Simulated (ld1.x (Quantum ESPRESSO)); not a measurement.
**Pseudopotential generation for Sb (Z = 51): ultrasoft, LDA (PZ), scalar-relativistic.**

* Element: Sb
* Generator: ld1.x (Quantum ESPRESSO) 7.5
* Type: ultrasoft
* Functional: LDA (PZ)
* Relativity: scalar-relativistic
* Frozen core: [Ar] 3d10
* Valence charge: 23
* Reference configuration: 4s2 4p6 4d10 5s2 5p3
* Partial waves: 4s (bound): rcut 1.00, rcutus 1.20 bohr; 5s (bound): rcut 1.00, rcutus 1.20 bohr; 4p (bound): rcut 1.10, rcutus 1.15 bohr; 5p (bound): rcut 1.10, rcutus 1.15 bohr; 4d (bound): rcut 1.00, rcutus 1.05 bohr; 4d channel at -0.05 Ry: rcut 1.00, rcutus 1.05 bohr
* Local potential: all-electron potential smoothed inside 0.85 bohr (lloc = -1)
* Core correction: none
* Augmentation charge: PSQ, inside the norm-conserving radii

Calculated quality:

| Quantity | Value |
| --- | --- |
| Configuration tests | test run stopped at test 2 of 9 (negative rho) |
| Lowest eigenvalue of the overlap operator | -0.12 (s channel); it is negative, so in a basis up to 400 Ry S is not positive definite and the file is unfit for use |
| Density cutoff estimated by the generator | 436 Ry |

The ghost test of this file was not conclusive. Its overlap operator is not positive definite in a basis up to 400 Ry (lowest eigenvalue s -0.12), so the file is unfit for use: the generalised eigenproblem breaks down once the basis is large enough, and its test numbers describe a broken file.

Generation and tests took about 2.2 s on one core of a shared server CPU.
